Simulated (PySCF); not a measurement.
Trends in electronic spectra. Level of theory: TDDFT PBE0/def2-SVPD, vertical, gas phase, core orbitals frozen in the response (PySCF). Geometries: GFN2-xTB; one conformer of each isolated species. Triplets are in the Tamm–Dancoff approximation. Ions are computed without counter-ions or solvent.

Question: Rank by computed HOMO energy, lowest first.
A. `C[SiH2][SiH2]O[SiH2]P`
B. `CO[Si](N)(N)C#N`
C. `CP(CP)C(F)(F)F`
D. `C=C[PH2+]C`

Answer: D (-13.51 eV), B (-7.90 eV), C (-7.61 eV), A (-7.38 eV).

```csv
SMILES,HOMO (eV),LUMO (eV),gap (eV),S1 (eV),T1 (eV),S1 mainly
C=C[PH2+]C,-13.51,-5.90,7.61,7.30,4.28,H→L (91%)
CO[Si](N)(N)C#N,-7.90,-0.28,7.62,6.30,5.85,H→L (94%)
CP(CP)C(F)(F)F,-7.61,-0.28,7.33,6.22,5.03,H→L (96%)
C[SiH2][SiH2]O[SiH2]P,-7.38,-0.74,6.63,5.60,5.18,H→L (89%)
```

H and L stand for HOMO and LUMO.

- `C=C[PH2+]C`: Löwdin shares by element: HOMO carbon 79% or more, phosphorus 6%; LUMO carbon 65% or more, phosphorus 14%, hydrogen 5% or more (atoms not listed hold the other 16%).
- `CO[Si](N)(N)C#N`: Löwdin shares by element: HOMO nitrogen 71% or more, hydrogen 5% or more, silicon 5% (atoms not listed hold the other 19%); LUMO nitrogen 34% or more, carbon 28% or more, silicon 18% (atoms not listed hold the other 20%).
- `CP(CP)C(F)(F)F`: Löwdin shares by element: HOMO phosphorus 62%, carbon 20% or more (atoms not listed hold the other 18%); LUMO phosphorus 48%, carbon 10% or more, hydrogen 10% or more (atoms not listed hold the other 32%).
- `C[SiH2][SiH2]O[SiH2]P`: Löwdin shares by element: HOMO phosphorus 55%, silicon 14% or more, oxygen 6%, hydrogen 6% or more (atoms not listed hold the other 19%); LUMO silicon 57%, hydrogen 7% or more (atoms not listed hold the other 36%).

Run times: 4 timed runs behind this (TDDFT PBE0/def2-SVPD; inputs of 12 to 17 atoms) took 18 s to 3.4 min of wall time each, on one thread of various Arm Neoverse and Intel Xeon processors. The hosts were shared with other jobs.
